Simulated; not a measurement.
Input: A basis named .json is the Basis Set Exchange file of that set.

Input:
```yaml
crystal:
  periodic: [false, false, false]
  atoms:
    - {symbol: Sr, position_ang: [0.00000000, 0.00000000, 0.00000000]}
basis:
  gaussian:
    orbitals: def2-QZVPPD.json
    fitting: {mean_field: def2-universal-jkfit, correlation: def2-QZVPPD-RIFIT.json}
total_charge: -1
magnetization: {spin_polarized: true, initial_magnetization: 1}
correlation: {method: mp2, electrons: outside_noble_gas}
scf: {lower_state_search: full}
```

Task: What final total energy does it print?

Result: -30.35279 Eh (RI-MP2/def2-QZVPPD). The basis has 63 functions.

The determinant is spin-contaminated: <S^2> is 1.19 against 0.75 for a pure state.
